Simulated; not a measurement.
The numbers below are computed, except where a source is named.
Tl, 81 electrons, occupied as [Hg] 6p1.

Level of theory: scalar-relativistic Kohn-Sham, SCAN, spin-polarised, spherical densities, finite nucleus; open shells are filled with parallel spins first (spin-orbit coupling, left out, can overturn this in heavy ions); meta-GGA in the generalised Kohn-Sham scheme; Fermi nuclear charge, rms radius 5.4759 fm (a radial shooting solver on a logarithmic mesh with Libxc functionals).

Energy parts (eV):
total: -550861.66
kinetic: 620101.98
electron-nucleus: -1373484.36
Hartree: 212855.72
exchange-correlation: -10335.00

Orbitals (lengths in bohr, moments of r in powers of bohr; r(90%) holds 90 % of the orbital's charge):
orbital,occ.,eigenvalue (eV),r(90%),<1/r>
1s up,1,-85683.40,0.0299,99.39
1s down,1,-85683.39,0.0299,99.39
2s up,1,-15285.77,0.107,23.36
2s down,1,-15285.77,0.107,23.36
2p up,3,-13146.30,0.102,20.60
2p down,3,-13146.29,0.102,20.60
3s up,1,-3661.803,0.260,8.663
3s down,1,-3661.799,0.260,8.663
3p up,3,-3042.587,0.268,7.855
3p down,3,-3042.583,0.268,7.855
3d up,5,-2398.905,0.252,7.370
3d down,5,-2398.901,0.252,7.370
4s up,1,-823.8636,0.560,3.717
4s down,1,-823.8619,0.560,3.717
4p up,3,-619.9783,0.604,3.351
4p down,3,-619.9768,0.604,3.351
4d up,5,-379.8585,0.655,3.008
4d down,5,-379.8547,0.655,3.009
4f up,7,-115.2354,0.745,2.604
4f down,7,-115.2262,0.745,2.604
5s up,1,-133.3712,1.25,1.544
5s down,1,-133.4051,1.25,1.543
5p up,3,-77.8560,1.46,1.320
5p down,3,-77.9105,1.45,1.320
5d up,5,-15.8227,2.16,0.9475
5d down,5,-15.7349,2.13,0.9528
6s up,1,-10.2358,3.72,0.5102
6s down,1,-9.6814,3.60,0.5199
6p up,1,-2.7666,5.69,0.3442

The highest occupied level is 6p up at -2.767 eV. For comparison, the ionisation energy in NIST's Atomic Spectra Database is 6.108 eV (measured). In exact Kohn-Sham theory the highest level is minus the ionisation energy, but local and semilocal functionals leave it too shallow, through self-interaction and a potential that decays too fast; potentials with the right tail come closer. The density falls to 0.001 e/bohr^3 at r = 4.57 bohr. The spin density at the nucleus is -6.960 e/bohr^3 (1s -0.089, 2s 0.040, 3s 0.169, 4s 0.186, 5s 1.882, 6s -9.149). Summed over all electrons, <r^2> = 69.35 bohr^2, which gives a Langevin (diamagnetic) susceptibility term of -54.9 x 10^-6 cm^3/mol. Spin moment in Bohr magnetons: 1. The electron density at the nucleus is 2.719e+06 e/bohr^3 (large components only).

Empty levels of this run are not shown, since the potential may be unsettled where no density lies.

The calculation behind this took 0.24 s of wall time on one thread (processor not recorded).
